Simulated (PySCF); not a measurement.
Isomers of C3H6O2Si.

All values: CAM-B3LYP/def2-SVPD (PySCF) at GFN2-xTB geometries, gas phase, one conformer each. Core orbitals are frozen in the response; Δα² is half the sum of the squared differences of the principal polarisabilities.

(1) Rank by HOMO energy, lowest first.
A. `C[C@H]1OC(=O)[SiH2]1`
B. `[CH2:1]=[C:2]1[CH2:3][O:4][Si@H:5]1[OH:6]` with O4–Si5–O6–H 37°
C. `CC1=CO[SiH2]O1`
D. `[CH:1]1=[CH:2][O:3][SiH2:4][CH2:5][O:6]1` with C1–C2–O3–Si4 7°, C2–O3–Si4–C5 -25°, O3–Si4–C5–O6 42°, Si4–C5–O6–C1 -42°
E. `[CH2:1]=[CH:2][SiH2:3][C:4](=[O:5])[OH:6]` with C1–C2–Si3–C4 175°, C2–Si3–C4–O5 10°, Si3–C4–O6–H -179°
F. `[CH2:1]=[CH:2][O:3][SiH2:4][CH:5]=[O:6]` with C1–C2–O3–Si4 180°, C2–O3–Si4–C5 180°, O3–Si4–C5–O6 180°

(2) Rank by mean static polarisability, highest first.
A. `C[C@H]1OC(=O)[SiH2]1`
B. `[CH2:1]=[CH:2][O:3][SiH2:4][CH:5]=[O:6]` with C1–C2–O3–Si4 180°, C2–O3–Si4–C5 180°, O3–Si4–C5–O6 180°
C. `[CH:1]#[C:2][Si@H:3]([OH:4])[O:5][CH3:6]` with C2–Si3–O4–H -90°, C2–Si3–O5–C6 -57°
D. `CC1=CO[SiH2]O1`

(3) Rank by HOMO–LUMO gap, lowest first.
A. `[O:1]=[C:2]1[CH2:3][CH2:4][SiH2:5][O:6]1` with O1–C2–C3–C4 -164°, C2–C3–C4–Si5 -19°, C3–C4–Si5–O6 14°, C4–Si5–O6–C2 -6°
B. `C[C@H]1OC(=O)[SiH2]1`
C. `[CH:1]1=[CH:2][O:3][SiH2:4][CH2:5][O:6]1` with C1–C2–O3–Si4 7°, C2–O3–Si4–C5 -25°, O3–Si4–C5–O6 42°, Si4–C5–O6–C1 -42°
D. `[CH2:1]=[C:2]1[CH2:3][O:4][Si@H:5]1[OH:6]` with O4–Si5–O6–H 37°
E. `[O:1]=[CH:2][Si@H:3]1[CH2:4][CH2:5][O:6]1` with O1–C2–Si3–C4 125°
F. `[O:1]=[CH:2][CH2:3][SiH2:4][CH:5]=[O:6]` with O1–C2–C3–Si4 5°, C2–C3–Si4–C5 -56°, C3–Si4–C5–O6 -50°

## Answers

(1) E (-9.38 eV), B (-9.13 eV), A (-8.95 eV), F (-8.65 eV), D (-7.52 eV), C (-7.31 eV).

(2) B (10.39 Å³), A (9.98 Å³), C (9.55 Å³), D (9.25 Å³).

(3) E (7.67 eV), F (8.16 eV), C (8.43 eV), B (9.14 eV), D (9.51 eV), A (10.00 eV).

All values together:

```tsv
SMILES	μ (D)	HOMO (eV)	LUMO (eV)	α (Å³)	Δα (Å³)
C[SiH](C=O)C=O	2.40	-8.41	-1.13	10.25	1.93
O=CC[SiH2]C=O	3.37	-8.33	-0.17	9.95	1.25
CC1=CO[SiH2]O1	0.45	-7.31	0.95	9.25	2.84
C=C1CO[Si@H]1O	1.92	-9.13	0.38	9.62	3.38
C=CO[SiH2]C=O	2.72	-8.65	-0.60	10.39	5.31
O=C[Si@H]1CCO1	2.86	-8.61	-0.94	9.50	3.55
C=C1C[Si@@H](O)O1	1.74	-8.10	0.74	9.62	4.59
C1=CO[SiH2]CO1	1.01	-7.52	0.90	9.50	2.52
O=C1CC[SiH2]O1	4.79	-9.40	0.60	9.27	2.80
C#C[Si@H](O)OC	1.96	-9.78	0.74	9.55	3.10
C[C@H]1OC(=O)[SiH2]1	4.85	-8.95	0.19	9.98	2.74
C=C[SiH2]C(=O)O	1.42	-9.38	0.06	10.47	5.17
```

Conformers: `[CH3:1][SiH:2]([CH:3]=[O:4])[CH:5]=[O:6]` with C1–Si2–C3–O4 141°, C1–Si2–C5–O6 32°; `[O:1]=[CH:2][CH2:3][SiH2:4][CH:5]=[O:6]` with O1–C2–C3–Si4 5°, C2–C3–Si4–C5 -56°, C3–Si4–C5–O6 -50°; `[CH2:1]=[C:2]1[CH2:3][O:4][Si@H:5]1[OH:6]` with O4–Si5–O6–H 37°; `[CH2:1]=[CH:2][O:3][SiH2:4][CH:5]=[O:6]` with C1–C2–O3–Si4 180°, C2–O3–Si4–C5 180°, O3–Si4–C5–O6 180°; `[O:1]=[CH:2][Si@H:3]1[CH2:4][CH2:5][O:6]1` with O1–C2–Si3–C4 125°; `[CH2:1]=[C:2]1[CH2:3][Si@@H:4]([OH:5])[O:6]1` with C3–Si4–O5–H 56°; `[CH:1]1=[CH:2][O:3][SiH2:4][CH2:5][O:6]1` with C1–C2–O3–Si4 7°, C2–O3–Si4–C5 -25°, O3–Si4–C5–O6 42°, Si4–C5–O6–C1 -42°; `[O:1]=[C:2]1[CH2:3][CH2:4][SiH2:5][O:6]1` with O1–C2–C3–C4 -164°, C2–C3–C4–Si5 -19°, C3–C4–Si5–O6 14°, C4–Si5–O6–C2 -6°; `[CH:1]#[C:2][Si@H:3]([OH:4])[O:5][CH3:6]` with C2–Si3–O4–H -90°, C2–Si3–O5–C6 -57°; `[CH2:1]=[CH:2][SiH2:3][C:4](=[O:5])[OH:6]` with C1–C2–Si3–C4 175°, C2–Si3–C4–O5 10°, Si3–C4–O6–H -179°.

Run times: 12 timed runs behind this (TDDFT CAM-B3LYP/def2-SVPD; inputs of 12 atoms) took 28 to 51 s of wall time each (median 41 s), on one thread of various Arm Neoverse and Intel Xeon processors. The hosts were shared, so the times are rough.
